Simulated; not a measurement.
Dispersion coefficients C6 (hartree bohr^6) between ground-configuration atoms and ions, from the Casimir-Polder integral (3/pi) of alpha_A(iw) alpha_B(iw). Calculated with a radial shooting solver on a logarithmic mesh with Libxc functionals: non-relativistic Kohn-Sham, LB94 model potential, spin-polarised, spherical densities, point nucleus; open shells are filled with parallel spins first. Response by self-consistent Sternheimer equations with the Hartree and adiabatic LDA kernel.

C6,Kr,Kr+,Kr2+,Kr3+,Kr4+,Kr5+,Kr6+
Kr,130.7,,,,,,
Kr+,92.51,66.09,,,,,
Kr2+,68.52,49.27,36.89,,,,
Kr3+,52.42,37.84,28.42,21.93,,,
Kr4+,40.50,29.30,22.04,17.03,13.24,,
Kr5+,31.67,22.91,17.24,13.33,10.37,8.124,
Kr6+,25.15,18.15,13.64,10.54,8.196,6.428,5.093

Static polarisabilities (bohr^3): Kr ([Kr]) 16.97, Kr+ ([Ar] 3d10 4s2 4p5) 10.76, Kr2+ ([Ar] 3d10 4s2 4p4) 7.480, Kr3+ ([Ar] 3d10 4s2 4p3) 5.533, Kr4+ ([Ar] 3d10 4s2 4p2) 4.221, Kr5+ ([Ar] 3d10 4s2 4p1) 3.324, Kr6+ ([Ar] 3d10 4s2) 2.713. The combination rule 2 Ca Cb / ((alpha_b/alpha_a) Ca + (alpha_a/alpha_b) Cb) gives 68.26 for Kr2+-Kr, against 68.52 from the integral.

Cost: 7 timed runs behind this needed 1.7 to 9.3 s of wall time each (median 2.1 s), on one thread (processor not recorded).
